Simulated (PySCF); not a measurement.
# Structure and vertical S1–T1 gap

Method: TDA wB97X-D/def2-TZVP excited states, vertical, gas phase in PySCF. Geometry: PBE0-D3(BJ)/def2-SVP.

Each molecule in one low-energy conformer.

(1) How does the vertical S1–T1 gap change along this series?
- C=C(C)/C(C)=C/C (H replaced by CH3)
- C=C(C)/C(C)=C/OC (H replaced by OCH3)
- C=C(C)/C(C)=C\C=O (H replaced by CHO)
- C=C(C)/C(C)=C/C#N (H replaced by CN)

Results:

(1) 
| molecule | S1 (eV) | S1 from | f(S1) | T1 (eV) | T1 from | S1 − T1 (eV) | S0–T1 spin-orbit coupling (cm⁻¹) | S1–T1 spin-orbit coupling (cm⁻¹) |
| --- | --- | --- | --- | --- | --- | --- | --- | --- |
| C=C(C)/C(C)=C/C | 5.93 | HOMO→LUMO | 0.851 | 3.25 | HOMO→LUMO | 2.68 | 0.05 | 0.01 |
| C=C(C)/C(C)=C/OC | 5.62 | HOMO→LUMO | 0.896 | 3.14 | HOMO→LUMO | 2.49 | 0.09 | 0.04 |
| C=C(C)/C(C)=C\C=O | 3.74 | HOMO→LUMO | 0.003 | 3.19 | HOMO→LUMO | 0.55 | 45.75 | 6.83 |
| C=C(C)/C(C)=C/C#N | 5.48 | HOMO→LUMO | 0.938 | 2.95 | HOMO→LUMO | 2.53 | 0.02 | 0.00 |

The vertical S1–T1 gap is lowest for C=C(C)/C(C)=C\C=O and highest for C=C(C)/C(C)=C/C.

Cost: 4 timed runs behind this (inputs of 17 to 20 atoms) needed 35 to 93 s of wall time each, on one thread of AMD EPYC 9R45 or Arm Neoverse V1. The hosts were shared, so the times are rough.
